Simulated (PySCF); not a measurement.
**Converging At₂ in the basis (PBE)**

PySCF, UKS reference; singlet, unpaired electrons none; De to At + At without counterpoise correction.

```
     basis                           relativity  functions  Re (Å)  ωe (cm⁻¹)  De (eV)
cc-pVDZ-PP  scalar-relativistic core potentials         46   2.904        149     1.91
  def2-SVP  scalar-relativistic core potentials         52   2.905        149     1.92
def2-TZVPP  scalar-relativistic core potentials        100   2.866        154     2.04
```

**Question.** How does each smaller set differ from the one with most functions, def2-TZVPP?

**Answer.** cc-pVDZ-PP: +3.8 pm, -3.2 % in ωe, -0.13 eV in De; def2-SVP: +3.9 pm, -3.2 % in ωe, -0.12 eV in De. All at PBE; the set with most functions is neither the basis-set limit nor always the best.

These are scalar-relativistic numbers at best; spin–orbit coupling would shift them, the dissociation energy most.
